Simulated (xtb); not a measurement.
H₃Al, quintet, geometry from GFN2-xTB of the parent state (such geometries of metal compounds can be far from the true shape) (a higher spin typed on purpose: for a closed-shell molecule this is an excited state).

Here is a job for xtb.
```
$ xtb mol.xyz --gfn 2 --chrg 0 --uhf 4 --json

# file mol.xyz
4

Al    -0.00000000    -0.00000000    -0.00000000
H      0.64279377    -0.45514932     1.33855567
H     -0.27575805     1.50677855    -0.25622634
H     -0.36703572    -1.05162922    -1.08232933
```

Q: What does this run give for the total energy, dipole moment, partial charges in atom order?

A: 
```
Property                                                      Value
-----------------------------  ------------------------------------
total energy                                           -2.170777 Ha
dipole moment                                                0.00 D
partial charges in atom order  Al1 -0.24, H2 0.08, H3 0.08, H4 0.08
```
